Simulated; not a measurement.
Ideal-gas functions of `C=C=C(S)I` at 800 K and 1 bar, from a frequency run at PBE0-D4/def2-TZVP.

Molar mass 198.03 g/mol, point group Cs (symmetry number 1), electronic degeneracy 1, moments of inertia 178.024, 372.775, 547.328 u Å². Harmonic wavenumbers (cm⁻¹, unscaled): 129, 176, 198, 212, 383, 434, 528, 587, 794, 907, 956, 1011, 1236, 1468, 2063, 2689, 3128, 3205.

Use S(trans) = R[1.5 ln M + 2.5 ln T − 1.1517]; rotational temperatures θ = 24.2544 K / I; S(rot) = R[ln(√π/σ · √(T³/θAθBθC)) + 1.5]; for each mode x = 1.438777 ν̃/T, S = R[x/(eˣ − 1) − ln(1 − e⁻ˣ)] and H = RT x/(eˣ − 1); 1 cm⁻¹ = 0.0119627 kJ/mol; R = 8.31446 J/(mol·K).

**Question.** By hand: the entropy, in J/(mol·K).

**Answer.** Translation 195.3. Rotation: θ = 0.1362, 0.0651, 0.0443 K, giving 133.2. Vibration, mode by mode: 20.48, 17.91, 16.94, 16.38, 11.58, 10.58, 9.05, 8.24, 6.02, 5.11, 4.76, 4.40, 3.20, 2.30, 0.98, 0.39, 0.20, 0.18, in all 138.7. Electronic 0.0. Sum 467.2 J/(mol·K).

**Question.** By hand: H − E and G − E in kJ/mol, counted from the electronic energy.

**Answer.** Zero-point energy ½ × 20104 × 0.0119627 = 120.2; thermal vibration 54.1; translation, rotation and pV give 4 RT = 26.6. H − E = 200.9 kJ/mol, and G − E = 200.9 − 800 × 467.2/1000 = -172.9 kJ/mol.

Vibration gives 30 % of the entropy, 20.5 J/(mol·K) of it from the mode under 150 cm⁻¹: soft modes count most, and the harmonic formula is weakest for them. The sum counts one conformer and one mirror image; others add a mixing term.

Wall times of runs on this molecule (8 atoms): PBE0-D4/def2-TZVP relaxation, 33 s; PBE0-D4/def2-TZVP vibrational analysis, 2.5 min. They ran on 4 threads of Arm Neoverse V1. The hosts were shared, so the times are rough. The program was a development build.
